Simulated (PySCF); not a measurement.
Spectrum to structure. Method used: TDDFT PBE0/def2-SVPD, vertical, gas phase, core orbitals frozen in the response (PySCF 2.14.0, density-fitted response routines). Geometries: GFN2-xTB, one conformer each. Ions are computed without counter-ions or solvent.

```json
{"state": "S1", "E (eV)": "3.86", "f": "0.0000", "main configurations (H = HOMO, L = LUMO)": "H→L (94%)"}
{"state": "S2", "E (eV)": "5.24", "f": "0.109", "main configurations (H = HOMO, L = LUMO)": "H-1→L (92%)"}
{"state": "S3", "E (eV)": "5.31", "f": "0.083", "main configurations (H = HOMO, L = LUMO)": "H-2→L (87%)"}
{"state": "S4", "E (eV)": "5.41", "f": "0.0005", "main configurations (H = HOMO, L = LUMO)": "H-3→L (76%), H→L+1 (14%)"}
{"state": "S5", "E (eV)": "5.53", "f": "0.0005", "main configurations (H = HOMO, L = LUMO)": "H→L+1 (83%), H-3→L (14%)"}
{"state": "S6", "E (eV)": "5.71", "f": "0.0094", "main configurations (H = HOMO, L = LUMO)": "H-4→L (93%)"}
{"state": "S7", "E (eV)": "6.09", "f": "0.0013", "main configurations (H = HOMO, L = LUMO)": "H-1→L+1 (81%), H-2→L+1 (14%)"}
{"state": "S8", "E (eV)": "6.34", "f": "0.054", "main configurations (H = HOMO, L = LUMO)": "H-2→L+1 (76%), H-1→L+1 (16%)"}
```

Question: Which structure fits?
A. `CCC[NH+]1CCC1`
B. `C#Cc1c[c+]1CCC`
C. `[CH2+]c1cccc(C)c1`
D. `C1=C(C=CC[CH+]1)F`

Answer: B. Its S1 lies at 3.86 eV; the nearest of the others has S1 at 4.49 eV. S1 is HOMO→LUMO (94%). Löwdin shares by element: HOMO carbon 75% or more (atoms not listed hold the other 25%); LUMO carbon 83% or more (atoms not listed hold the other 17%). At the same level the other candidates give, for their lowest levels:
- `[CH2+]c1cccc(C)c1`: 2.79 eV (f 0.024); 4.45 eV (f 0.000); 4.52 eV (f 0.261); 4.81 eV (f 0.000); 5.43 eV (f 0.000); T1 1.73 eV; HOMO -12.39, LUMO -8.76 eV
- `CCC[NH+]1CCC1`: 8.74 eV (f 0.008); 8.79 eV (f 0.026); 9.05 eV (f 0.003); 9.22 eV (f 0.007); 9.27 eV (f 0.009); T1 8.53 eV; HOMO -13.93, LUMO -4.04 eV
- `FC1=C[CH+]CC=C1`: 4.49 eV (f 0.109); 5.27 eV (f 0.000); 5.66 eV (f 0.120); 6.47 eV (f 0.004); 7.06 eV (f 0.000); T1 2.81 eV; HOMO -13.65, LUMO -8.50 eV

Shape of the structure used: `[CH:1]#[C:2][c:3]1[cH:4][c+:5]1[CH2:6][CH2:7][CH3:8]`: C4–C5–C6–C7 10°, C5–C6–C7–C8 70°.
Triplets come from the Tamm–Dancoff approximation.

Run times: 4 timed runs behind this (TDDFT PBE0/def2-SVPD; inputs of 13 to 21 atoms) took 23 to 53 s of wall time each, on one thread of various Arm Neoverse and Intel Xeon processors (where recorded). Some hosts were shared with other jobs.
